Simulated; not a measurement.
Reading a saddle point

A first-order saddle point of CH₃BF₂O, closed shell, PBE0-D4/def2-TZVP, with one imaginary mode of 546i cm⁻¹:

```tsv
atom	x (Å)	y (Å)	z (Å)
B1	-0.6583	0.0123	0.7024
O2	0.7282	-1.0009	0.0920
C3	0.7689	-0.0920	-0.7522
H4	-0.6173	0.9269	-0.1518
F5	-0.2478	0.3878	1.9142
F6	-1.7069	-0.8008	0.5713
H7	1.4550	0.7633	-0.6427
H8	0.2780	-0.1968	-1.7332
```

Program: an electronic-structure code. Basis: def2-TZVPP and def2-QZVPP. Cores are frozen in the correlated methods. Extrapolation: Hartree–Fock as exp(−7.88 √X), correlation as X^−2.97.

(1) Which contacts change along the imaginary mode, and what lies on either side? (Judge from chemistry; the calculation decides.)

(2) Which side is lower, and how far does the saddle lie above each? (To be estimated.)

The T1 diagnostic stays at or below 0.016.

## Answers

(1) The calculation gives: The step is CH₃BF₂O ([CH3][O][B]([F])[F]) → BHF₂ ([F][BH][F]) + CH₂O ([CH2][O]) (still joined by a long B–O bond), with the molecules in contact on both sides. Shortening one way: B1–H4; lengthening the same way: B1–O2, C3–H4.
```tsv
pair	one side (Å)	saddle (Å)	other side (Å)
B1–H4	2.55	1.25	1.20
B1–O2	1.34	1.82	1.83
C3–H4	1.09	1.82	3.23
```

(2) By the calculation: The side with B1–O2, C3–H4 short is lower by 49.20 kcal/mol; the saddle lies 75.65 kcal/mol above it and 26.44 kcal/mol above the other (CCSD(T) at an estimated basis limit (MP2 extrapolated from triple and quadruple zeta, plus CCSD(T) − MP2 in triple zeta); electronic energies).

Labels in which every atom is bracketed show which atoms are joined, not bond orders.

For scale, one of the runs: CCSD(T)/def2-TZVPP, 197 basis functions (an equivalent command: `dft run in.yaml --threads 4`). The run took 61 s on 4 CPU threads (shared host), with 2.6 GiB of host memory at its peak.
